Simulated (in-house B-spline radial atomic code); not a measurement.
A calculation on Rn2+ (with a hole in an inner shell): its settings, and results tabulated from the run. Level of theory: Dirac-Kohn-Sham PBE0, spherical fractional occupations, Fermi nucleus of rms radius 5.6915 fm; calculated with a radial B-spline atomic code at the basis-set limit.

In the input, a minus or plus after the letter marks the j = l - 1/2 or j = l + 1/2 subshell.

Command:
```bash
python run_scf.py task.json out
```
Settings (nuclear radius in fm, mass in u):
```
Z                86
configuration    1s2 2s2 2p6 3s2 3p-1 3p+4 3d10 4s2 4p6 4d10 4f14 5s2 5p6 5d10 6s2 6p5
hamiltonian      dirac
method           pbe0
spin_polarised   False
nucleus          fermi
rms_radius       5.6915
atomic_mass      222.01758
speed_of_light   137.035999084
```

Output (hartree, bohr):
```
 radial grid: 80 intervals, B-splines of order 8, outer radius 60 bohr

 iter        energy (Eh)    residual
    1      -23455.267146    1.17e+00
    2      -23456.745093    1.71e-01
    3      -23457.436786    2.70e-02
    4      -23457.450583    1.27e-02
    5      -23457.452170    2.37e-03
    6      -23457.452326    6.48e-04
    7      -23457.452335    9.07e-05
    8      -23457.452335    2.11e-05
    9      -23457.452335    9.94e-07
   10      -23457.452335    7.20e-08

 total energy                    -23457.45234
 kinetic                           27743.0117
 electron-nucleus                 -59582.5297
 Hartree                            8798.5987
 exact exchange                     -101.2251
 exchange-correlation               -315.3079

 first-order corrections (not in the total)
   Gaunt                            32.3217
   retardation                      -3.4265
   frequency dependence             -0.7205
   self-energy                      25.4725
   Uehling                          -5.7568
   Wichmann-Kroll                    0.2821
   recoil                            0.0343

 orbital      occ     eigenvalue          <r>       <r^2>       <1/r>       r_max    small
 1s1/2      2.000     -3627.2178    0.0150438 0.000315324     109.186    0.009126  1.09e-01
 2s1/2      2.000      -665.1574    0.0624828  0.00469081     27.2572     0.05363  2.54e-02
 2p1/2      2.000      -640.2809    0.0510104  0.00327546     27.2072     0.03889  2.55e-02
 2p3/2      4.000      -539.0577    0.0604067  0.00444498     21.0963     0.04705  2.21e-02
 3s1/2      2.000      -165.9337     0.162002    0.030177     10.0093      0.1507  8.67e-03
 3p1/2      1.000      -154.0801     0.152766   0.0273002     9.91492      0.1401  8.61e-03
 3p3/2      4.000      -131.5957     0.169573    0.033413     8.31439      0.1563  7.64e-03
 3d3/2      4.000      -113.2414     0.146749   0.0252605     8.21156      0.1208  7.52e-03
 3d5/2      6.000      -108.4854     0.151824   0.0269088     7.86545      0.1252  7.26e-03
 4s1/2      2.000       -41.1069     0.353863    0.141458     4.28845      0.3361  3.08e-03
 4p1/2      2.000       -36.0580     0.353297    0.142149     4.18446      0.3326  2.99e-03
 4p3/2      4.000       -30.1728     0.387466    0.170573     3.63091      0.3645  2.61e-03
 4d3/2      4.000       -21.9943     0.386847    0.172614     3.44868      0.3531  2.41e-03
 4d5/2      6.000       -20.8825     0.397493    0.182012     3.32699      0.3626  2.31e-03
 4f5/2      6.000       -10.1677     0.393297    0.182548     3.04677      0.3122  1.98e-03
 4f7/2      8.000        -9.8960     0.398666    0.187443     3.00158      0.3164  1.95e-03
 5s1/2      2.000        -8.8473     0.759446    0.644907     1.84556      0.7131  9.06e-04
 5p1/2      2.000        -6.9651     0.797943    0.715431     1.73426      0.7392  8.21e-04
 5p3/2      4.000        -5.7000     0.876902    0.863793     1.53362      0.8094  6.99e-04
 5d3/2      4.000        -2.9343      1.01652     1.17842     1.29782      0.8956  5.20e-04
 5d5/2      6.000        -2.7539      1.04774     1.25218       1.253      0.9209  4.92e-04
 6s1/2      2.000        -1.6679      1.76099     3.46634    0.742463       1.594  1.92e-04
 6p1/2      1.667        -1.1517      1.99989     4.49272    0.646472       1.774  1.48e-04
 6p3/2      3.333        -0.9691      2.22674     5.56555    0.571557       1.972  1.19e-04
```

Time taken, with all properties: 2.2 s on 1 thread of Intel(R) Xeon(R) Platinum 8259CL CPU @ 2.50GHz (shared host).

For the Dirac Hamiltonian the kinetic term is c α·p + (β - 1)c².

Caution: exact exchange at fractional occupations of open shells leaves self-interaction of up to several eV.
